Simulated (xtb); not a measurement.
All values below come from GFN2-xTB in xtb.

```
xtb start.xyz --ohess tight --gfn 2 --chrg 0 --uhf 0 --iterations 400

# start.xyz
9

C      3.093101    -0.733977    -0.996985
C      1.964258    -0.466110    -0.690399
C      0.515672    -0.122368    -0.296977
C     -0.613556     0.145593     0.009709
C     -1.988881     0.471952     0.383230
H      4.094708    -0.971653    -1.269016
H     -2.597890    -0.434116     0.456322
H     -2.019107     0.980141     1.351746
H     -2.448306     1.130538    -0.359997
```

Output:

```
[...]
        15                         -0.0510967              -1.3904
        16                         -0.0510966              -1.3904
        17                          0.0420792               1.1450
       ...                                ...                  ...
        24                          1.6610908              45.2006
      -------------------------------------------------------------
                  HL-Gap            0.1760943 Eh            4.7918 eV
             Fermi-level           -0.2953271 Eh           -8.0363 eV


         :::::::::::::::::::::::::::::::::::::::::::::::::::::
         ::                     SUMMARY                     ::
         :::::::::::::::::::::::::::::::::::::::::::::::::::::
         :: total energy             -12.605399727921 Eh    ::
         :: gradient norm              0.000423661087 Eh/a0 ::
         :: HOMO-LUMO gap              4.791769237520 eV    ::
         ::.................................................::
         :: SCC energy               -12.959755517845 Eh    ::
         :: -> isotropic ES            0.002274012101 Eh    ::
         :: -> anisotropic ES          0.000574726129 Eh    ::
         :: -> anisotropic XC          0.017724497990 Eh    ::
         :: -> dispersion             -0.003969611530 Eh    ::
         :: repulsion energy           0.354355789924 Eh    ::
         :: add. restraining           0.000000000000 Eh    ::
         :: total charge              -0.000000000000 e     ::
         :::::::::::::::::::::::::::::::::::::::::::::::::::::

           -------------------------------------------------
          |                Numerical Hessian                |
           -------------------------------------------------
step length          :   0.00500
SCC accuracy         :   0.30000
Hessian scale factor :   1.00000
frozen atoms in %    :   0.00000    0
RMS gradient         :   0.00042
estimated CPU  time      0.00 min
estimated wall time      0.00 min

writing file <hessian>.

 projected vibrational frequencies (cm⁻¹)
eigval :       -0.00    -0.00    -0.00     0.00     0.00     0.00
eigval :      138.96   138.99   274.11   274.12   372.13   372.15
eigval :      633.22   633.24   711.54  1020.16  1020.16  1216.37
eigval :     1389.63  1450.12  1450.14  2222.09  2362.89  2993.21
eigval :     2993.26  3002.79  3406.28
           -------------------------------------------------
          |                Property Printout                |
           -------------------------------------------------

    * Orbital Energies and Occupations

         #    Occupation            Energy/Eh            Energy/eV
      -------------------------------------------------------------
         1        2.0000           -0.6185574             -16.8318
         2        2.0000           -0.6082962             -16.5526
         3        2.0000           -0.5963058             -16.2263
         4        2.0000           -0.5494866             -14.9523
         5        2.0000           -0.5008763             -13.6295
         6        2.0000           -0.4953234             -13.4784
         7        2.0000           -0.4953233             -13.4784
         8        2.0000           -0.4733475             -12.8804
         9        2.0000           -0.4459040             -12.1337
        10        2.0000           -0.4459039             -12.1337
        11        2.0000           -0.3833743             -10.4321
        12        2.0000           -0.3833743             -10.4321 (HOMO)
        13                         -0.2072800              -5.6404 (LUMO)
        14                         -0.2072799              -5.6404
        15                         -0.0510967              -1.3904
        16                         -0.0510966              -1.3904
        17                          0.0420792               1.1450
        18                          0.1602957               4.3619
        19                          0.1961969               5.3388
        20                          0.2278805               6.2009
        21                          0.2278808               6.2010
        22                          0.4367355              11.8842
        23                          1.2679607              34.5030
        24                          1.6610908              45.2006
      -------------------------------------------------------------
                  HL-Gap            0.1760943 Eh            4.7918 eV
             Fermi-level           -0.2953272 Eh           -8.0363 eV

     #   Z          covCN         q      C6AA      α(0)
     1   6 C        1.910    -0.098    33.806     9.390
     2   6 C        1.963     0.004    30.980     8.988
     3   6 C        1.963    -0.028    31.826     9.110
     4   6 C        1.962    -0.031    31.891     9.120
     5   6 C        3.753    -0.085    22.183     6.716
     6   1 H        0.928     0.071     2.078     2.254
     7   1 H        0.924     0.056     2.247     2.344
     8   1 H        0.924     0.056     2.247     2.344
     9   1 H        0.924     0.056     2.247     2.344

 Mol. C6AA /au·bohr⁶  :       1108.294615
 Mol. C8AA /au·bohr⁸  :      28140.884707
 Mol. α(0) /au        :         52.611610

Wiberg/Mayer (AO) data.
largest (>0.10) Wiberg bond orders for each atom

 ---------------------------------------------------------------------------
     #   Z sym  total        # sym  WBO       # sym  WBO       # sym  WBO
 ---------------------------------------------------------------------------
     1   6 C    3.957 --     2 C    2.739     6 H    0.974     4 C    0.234
     2   6 C    3.982 --     1 C    2.739     3 C    1.217
     3   6 C    3.982 --     4 C    2.650     2 C    1.217
     4   6 C    3.979 --     3 C    2.650     5 C    1.078     1 C    0.234
     5   6 C    3.997 --     4 C    1.078     8 H    0.961     7 H    0.961
                             9 H    0.961
     6   1 H    0.994 --     1 C    0.974
     7   1 H    0.991 --     5 C    0.961
     8   1 H    0.991 --     5 C    0.961
     9   1 H    0.991 --     5 C    0.961
 ---------------------------------------------------------------------------

Topologies differ in total number of bonds
Writing topology from bond orders to xtbtopo.mol

molecular dipole:
                 x           y           z       tot (Debye)
 q only:       -0.419       0.100       0.114
   full:       -0.435       0.103       0.118       1.174
molecular quadrupole (traceless):
                xx          xy          yy          xz          yz          zz
 q only:        2.415      -0.907      -1.190      -0.851       0.202      -1.225
  q+dip:        8.252      -3.128      -4.189      -3.387       0.804      -4.064
   full:        4.808      -1.817      -2.418      -1.886       0.448      -2.390

           -------------------------------------------------
          |                Geometry Summary                 |
           -------------------------------------------------

      molecular mass/u    :       64.0854425
   center of mass at/Å    :        0.4942894      -0.1172894      -0.2911802
  moments of inertia/u·Å² :        0.3173196E+01   0.2447915E+03   0.2447915E+03
rotational constants/cm⁻¹ :        0.5312509E+01   0.6886527E-01   0.6886526E-01

 * 6 selected distances

     #   Z          #   Z                                           value/Å
     1   6 C        2   6 C                                       1.2041943
     3   6 C        4   6 C                                       1.2063657 (max)
     1   6 C        6   1 H                                       1.0479828 (min)
     5   6 C        7   1 H                                       1.0905592
     5   6 C        8   1 H                                       1.0905588
     5   6 C        9   1 H                                       1.0905593

 * 2 distinct bonds (by element types)
Molecule has the following symmetry elements: (C3) 3*(sigma)
It seems to be the C3v point group

   Z      Z             #   av. dist./Å        max./Å        min./Å
   1 H    6 C           4     1.0799150     1.0905593     1.0479828
   6 C    6 C           2     1.2052800     1.2063657     1.2041943

           -------------------------------------------------
          |               Frequency Printout                |
           -------------------------------------------------
 projected vibrational frequencies (cm⁻¹)
eigval :       -0.00    -0.00    -0.00     0.00     0.00     0.00
eigval :      138.96   138.99   274.11   274.12   372.13   372.15
eigval :      633.22   633.24   711.54  1020.16  1020.16  1216.37
eigval :     1389.63  1450.12  1450.14  2222.09  2362.89  2993.21
eigval :     2993.26  3002.79  3406.28
 reduced masses (amu)
   1:  3.81   2: 10.63   3: 10.65   4: 11.18   5:  8.67   6: 10.30   7: 10.10   8: 10.10
   9: 10.43  10: 10.43  11: 11.64  12: 11.64  13:  2.98  14:  2.98  15: 10.54  16:  4.00
  17:  4.00  18: 10.60  19:  3.80  20:  1.53  21:  1.53  22: 11.18  23: 11.94  24:  1.95
  25:  1.95  26:  1.24  27:  2.46
 IR intensities (km·mol⁻¹)
   1:  0.46   2:  0.18   3:  0.03   4:  0.09   5:  0.25   6:  0.12   7:  1.36   8:  1.31
   9:  0.77  10:  0.76  11:  3.31  12:  3.23  13: 14.22  14: 14.19  15:  4.49  16: 11.17
  17: 11.21  18: 14.65  19:  3.17  20:  5.72  21:  5.76  22:  1.11  23: 74.28  24: 22.77
  25: 22.85  26: 31.00  27:  7.04
 Raman intensities (Ä⁴*amu⁻¹)
   1:  0.00   2:  0.00   3:  0.00   4:  0.00   5:  0.00   6:  0.00   7:  0.00   8:  0.00
   9:  0.00  10:  0.00  11:  0.00  12:  0.00  13:  0.00  14:  0.00  15:  0.00  16:  0.00
  17:  0.00  18:  0.00  19:  0.00  20:  0.00  21:  0.00  22:  0.00  23:  0.00  24:  0.00
  25:  0.00  26:  0.00  27:  0.00
 output can be read by thermo (or use thermo option).
 writing <g98.out> molden fake output.
 recommended (thermochemical) frequency scaling factor: 1.0
           -------------------------------------------------
          |             Thermodynamic Functions             |
           -------------------------------------------------

c3v symmetry found (for desy threshold:  0.10E+00) used in thermo

          ...................................................
          :                      SETUP                      :
          :.................................................:
          :  # frequencies                          21      :
          :  # imaginary freq.                       0      :
          :  linear?                             false      :
          :  only rotor calc.                    false      :
          :  symmetry                              c3v      :
          :  rotational number                       3      :
          :  scaling factor                  1.0000000      :
          :  rotor cutoff                   50.0000000 cm⁻¹ :
          :  imag. cutoff                  -20.0000000 cm⁻¹ :
          :.................................................:

    mode    ω/cm⁻¹     T·S(HO)/kcal·mol⁻¹    T·S(FR)/kcal·mol⁻¹   T·S(vib)
   ------------------------------------------------------------------------
       1    138.96    -0.84022 ( 98.35%)    -0.75352 (  1.65%)    -0.83879
       2    138.99    -0.84010 ( 98.35%)    -0.75346 (  1.65%)    -0.83867
       3    274.11    -0.46814 ( 99.89%)    -0.55238 (  0.11%)    -0.46824
       4    274.12    -0.46812 ( 99.89%)    -0.55237 (  0.11%)    -0.46822
   ------------------------------------------------------------------------

   temp. (K)  partition function   enthalpy   heat capacity  entropy
                                   cal/mol     cal/K/mol   cal/K/mol   J/K/mol
 298.15  VIB   13.0                 2136.532     14.232     12.254
         ROT  0.111E+05              888.752      2.981     21.492
         INT  0.144E+06             3025.284     17.213     33.746
         TR   0.496E+27             1481.254      4.968     38.374
         TOT                        4506.5380    22.1807    72.1206   301.7527

       T/K    H(0)-H(T)+PV         H(T)/Eh          T*S/Eh         G(T)/Eh
   ------------------------------------------------------------------------
    298.15    0.718163E-02    0.711424E-01    0.342668E-01    0.368756E-01
   ------------------------------------------------------------------------

         :::::::::::::::::::::::::::::::::::::::::::::::::::::
         ::                  THERMODYNAMIC                  ::
         :::::::::::::::::::::::::::::::::::::::::::::::::::::
         :: total free energy         -12.568524120850 Eh   ::
         ::.................................................::
         :: total energy              -12.605399727919 Eh   ::
         :: zero point energy           0.063960812913 Eh   ::
         :: G(RRHO) w/o ZPVE           -0.027085205844 Eh   ::
         :: G(RRHO) contrib.            0.036875607069 Eh   ::
         :::::::::::::::::::::::::::::::::::::::::::::::::::::

optimized geometry written to: xtbopt.xyz

           -------------------------------------------------
          | TOTAL ENERGY              -12.605399727919 Eh   |
          | TOTAL ENTHALPY            -12.534257289628 Eh   |
          | TOTAL FREE ENERGY         -12.568524120850 Eh   |
          | GRADIENT NORM               0.000423544411 Eh/α |
          | HOMO-LUMO GAP               4.791769021577 eV   |
           -------------------------------------------------

------------------------------------------------------------------------
```

Cost: roughly 0.18 core-seconds.
